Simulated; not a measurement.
Results of a calculation; reference values are marked as such.
Ce3+, 55 electrons, occupied as [Xe] 4f1. Level of theory: Dirac Kohn-Sham, PBE, spin-unpolarised, spherical densities, point nucleus; open shells fill j = l - 1/2 first (a radial shooting solver on a logarithmic mesh with Libxc functionals).

Normalised radial functions P(r) = r R(r) (large component), r in bohr:

r           4d3/2    5s1/2
0.003482   0.0002   0.0921
0.003989   0.0003   0.1008
0.004607   0.0005   0.1101
0.005278   0.0007   0.1189
0.006096   0.0010   0.1280
0.006984   0.0014   0.1358
0.008001   0.0020   0.1426
0.009241   0.0029   0.1480
0.01059    0.0041   0.1506
0.01223    0.0059   0.1498
0.01401    0.0084   0.1449
0.01605    0.0119   0.1349
0.01853    0.0171   0.1178
0.02123    0.0240   0.0946
0.02452    0.0342   0.0620
0.0281     0.0474   0.0236
0.03219    0.0652  -0.0213
0.03717    0.0904  -0.0740
0.04259    0.1217  -0.1256
0.04919    0.1645  -0.1769
0.05635    0.2153  -0.2161
0.06456    0.2770  -0.2393
0.07456    0.3538  -0.2387
0.08542    0.4354  -0.2082
0.09787    0.5214  -0.1457
0.113      0.6096  -0.0470
0.1295     0.6795   0.0678
0.1495     0.7244   0.1941
0.1713     0.7234   0.2943
0.1963     0.6653   0.3506
0.2267     0.5289   0.3383
0.2597     0.3255   0.2474
0.2999     0.0392   0.0745
0.3436    -0.2768  -0.1325
0.3937    -0.6044  -0.3361
0.4547    -0.9201  -0.4890
0.5209    -1.1471  -0.5250
0.6016    -1.2771  -0.4199
0.6893    -1.2827  -0.1942
0.7897    -1.1840   0.1128
0.912     -0.9967   0.4575
1.045     -0.7808   0.7343
1.207     -0.5526   0.9207
1.382     -0.3658   0.9730
1.584     -0.2210   0.9108
1.829     -0.1161   0.7539
2.096     -0.0563   0.5651
2.42      -0.0227   0.3699
2.773     -0.0083   0.2206
3.177     -0.0026   0.1166
3.669     -0.0006   0.0512
4.203     -0.0001   0.0200
4.854     0.0000   0.0061
5.561     0.0000   0.0016

4d3/2: eigenvalue -135.75 eV, 1 radial node at r = 0.305 bohr, <r> = 0.739 bohr, 90 % of the charge inside 1.11 bohr. 5s1/2: eigenvalue -63.591 eV, 4 radial nodes at r = 0.0302, 0.120, 0.316, 0.753 bohr, <r> = 1.50 bohr, 90 % of the charge inside 2.15 bohr.

The calculation behind this took 0.16 s (wall time) on one thread (processor not recorded).
